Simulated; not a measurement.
As₂, charge +1, doublet, geometry from GFN2-xTB (a state made from the parent by changing its charge; the spin is typed, not shown lowest).

Input for the program:
Input:
```yaml
crystal:
  periodic: [false, false, false]
  atoms:
    - {symbol: As, position_ang: [-0.00000000, -0.00000000, -1.09007048]}
    - {symbol: As, position_ang: [0.00000000, 0.00000000, 1.09007048]}
basis:
  gaussian:
    orbitals: STO-3G
hamiltonian:
  xc: pbe
total_charge: 1
magnetization: {spin_polarized: true, initial_magnetization: 1}
```

Question: Give the <S^2> at the level the program with PBE/STO-3G.

Answer: 0.750

Question: Estimate the total energy that PBE/STO-3G returns for this input.

Answer: -4420.096605 Ha

Question: What is the computed number of basis functions (PBE/STO-3G)?

Answer: 36
